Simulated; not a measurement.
All-electron atom: Bi V in [Xe] 4f14 5d10 6s1. Method: scalar-relativistic Kohn-Sham, PBEsol, spin-polarised, spherical densities, point nucleus; open shells are filled with parallel spins first (spin-orbit coupling, left out, can overturn this in heavy ions); computed with a radial shooting solver on a logarithmic mesh with Libxc functionals.

Unscreened Slater integrals over Kohn-Sham orbitals (eV). They are taken over the spin-up orbitals. Empty in this configuration: 6p.

F0(6s,6s): 12.582
F0(6s,5d): 14.679
G2(6s,5d): 3.1501
F0(6s,5p): 15.306
G1(6s,5p): 1.3112
F0(6s,4f): 16.445
G3(6s,4f): 0.53295
F0(6s,6p): 11.344
G1(6s,6p): 7.2124
F0(5d,5d): 20.294
F2(5d,5d): 10.686
F4(5d,5d): 7.1683
F0(5d,5p): 22.510
F2(5d,5p): 11.468
G1(5d,5p): 14.035
G3(5d,5p): 8.7579
F0(5d,4f): 26.027
F2(5d,4f): 6.4143
F4(5d,4f): 3.0250
G1(5d,4f): 1.9251
G3(5d,4f): 1.9176
G5(5d,4f): 1.5664
F0(5d,6p): 12.650
F2(5d,6p): 4.4110
G1(5d,6p): 1.6987
G3(5d,6p): 1.5034
F0(5p,5p): 25.831
F2(5p,5p): 13.940
F0(5p,4f): 31.881
F2(5p,4f): 9.8487
G2(5p,4f): 3.4101
G4(5p,4f): 2.9878
F0(5p,6p): 13.063
F2(5p,6p): 3.5106
G0(5p,6p): 0.64207
G2(5p,6p): 0.87964
F0(4f,4f): 56.250
F2(4f,4f): 28.370
F4(4f,4f): 18.165
F6(4f,4f): 13.179
F0(4f,6p): 13.861
F2(4f,6p): 1.6678
G2(4f,6p): 0.38843
G4(4f,6p): 0.36893
F0(6p,6p): 10.491
F2(6p,6p): 5.7978

Run time: the run behind this needed 0.44 s (wall time) on one thread of Arm Neoverse N1. The host was shared, so the time is rough.
